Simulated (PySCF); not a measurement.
These are ωB97X-D3(BJ)/def2-TZVP // PBE0-D3(BJ)/def2-TZVP run with PySCF 2.14.0 values and carry that method's errors. All species are isolated molecules in the gas phase. One relaxed conformer stands for a flexible species; it need not be the lowest. Delta-SCF ions had no search for a lower state. Excitations are Tamm–Dancoff values on a coarser integration grid. The basis has no diffuse functions, so Rydberg states are missing or too high.

Reference species (SMILES): `B1B(C=1)N` (neutral, multiplicity 1).

```yaml
vertical ionisation energy (Delta-SCF): 9.43 eV
S1 excitation (TDA): 3.39 eV
```

Changed species: `[H]/B=C\B=N`.

Question: Give the shifts of the vertical ionisation energy (Delta-SCF) and S1 excitation (TDA).

Answer: the vertical ionisation energy (Delta-SCF) decreases by 0.17 eV, to 9.26 eV; the S1 excitation (TDA) rises by 0.10 eV, to 3.49 eV.
